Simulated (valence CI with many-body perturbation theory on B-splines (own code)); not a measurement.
## No36+: calculated level list

Method: valence CI with perturbative core correlation (CI+MBPT): six valence electrons over a frozen Dirac-Fock core [Kr] 4d10 4f14, radial functions for each j: 9 s, 9 p, 8 d, 6 f, 3 g, 1 h, with the one-electron correlation potential Σ1 (screened to all orders), the two-electron term Σ2, the three-electron term Σ3, Breit, model QED; selected single and double excitations, second order for the rest, scaled by the run's own slope (own B-spline code, finite nucleus).

The last digits are not significant, and no measured levels were compared; by estimate large intervals hold to a few tenths of a per cent, small ones and those within an open d or f shell to about a per cent. Among the levels kept, up to 320 cm⁻¹ of a level comes from second order outside the variational space, and about a tenth of that is noise between levels of different J, which matters for small intervals. The list stops below the first excitations out of the core.

Levels 1 to 14 of 14, with energies above the lowest level, (5s^2 5p1/2^2 5p3/2^2) J=2. "Leading %" is the weight of the configuration and term that name the level; weights of strongly mixed levels are sums over their largest components and can fall short. In the jj column 3d3/2^4 stands for four electrons in 3d with j = 3/2. Lifetimes count E1, E2, E3, M1 and M2 decay at the calculated energies, and are blank where another channel may lead or the interval is too uncertain; long ones can be off by a factor of two.

```
No.  Configuration  Term  J  E (eV)  Leading %     Second component                       Leading jj  Lifetime
  1        5s2 5p4    3P  2    0.00         68      32 % 5s2 5p4 1D      5s^2 5p1/2^2 5p3/2^2 (99 %)          
  2        5s2 5p4    1S  0    6.61         64      35 % 5s2 5p4 3P      5s^2 5p1/2^2 5p3/2^2 (99 %)    209 ms
  3     5s2 5p3 5d   3D°  2  134.72         32  20 % 5s2 5p3 5d 3F°  5s^2 5p1/2^2 5p3/2 5d3/2 (99 %)   48.1 ps
  4     5s2 5p3 5d   3P°  0  136.69         63  26 % 5s2 5p3 5d 5D°  5s^2 5p1/2^2 5p3/2 5d3/2 (99 %)    1.92 s
  5        5s2 5p4    3P  1  137.08         99                             5s^2 5p1/2 5p3/2^3 (99 %)   34.4 ns
  6     5s2 5p3 5d   3D°  1  137.33         33  28 % 5s2 5p3 5d 3P°  5s^2 5p1/2^2 5p3/2 5d3/2 (98 %)   19.3 ps
  7     5s2 5p3 5d   3F°  3  137.65         28  21 % 5s2 5p3 5d 3G°  5s^2 5p1/2^2 5p3/2 5d3/2 (97 %)    415 ps
  8        5s2 5p4    1D  2  140.22         68      32 % 5s2 5p4 3P        5s^2 5p1/2 5p3/2^3 (99 %)   55.3 ns
  9     5s2 5p3 5d   3F°  4  160.08         50  25 % 5s2 5p3 5d 5D°  5s^2 5p1/2^2 5p3/2 5d5/2 (99 %)   12.8 μs
 10     5s2 5p3 5d   3D°  2  162.96         33  22 % 5s2 5p3 5d 3P°  5s^2 5p1/2^2 5p3/2 5d5/2 (97 %)   3.86 ps
 11     5s2 5p3 5d   3D°  3  170.58         43  17 % 5s2 5p3 5d 1F°  5s^2 5p1/2^2 5p3/2 5d5/2 (96 %)   1.19 ps
 12     5s2 5p3 5d   3D°  1  173.26         35  29 % 5s2 5p3 5d 3P°  5s^2 5p1/2^2 5p3/2 5d5/2 (98 %)   1.97 ps
 13         5s 5p5   3P°  2  228.56         94                             5s 5p1/2^2 5p3/2^3 (94 %)   1.26 ps
 14         5s 5p5   1P°  1  237.62         55      36 % 5s 5p5 3P°        5s 5p1/2^2 5p3/2^3 (90 %)    647 fs
```

The ionisation energy to 5s2 5p3 2P°_3/2 of the next ion comes out as 1300.2 eV (NIST: 1300 ± 70 eV (theoretical)). All 14 levels together are meant to be complete up to 261.67 eV.

Time and hardware: the calculation behind this needed 9.9 min of wall time on one thread of Intel Xeon at 2.3 GHz. The host was shared, so the time is rough.
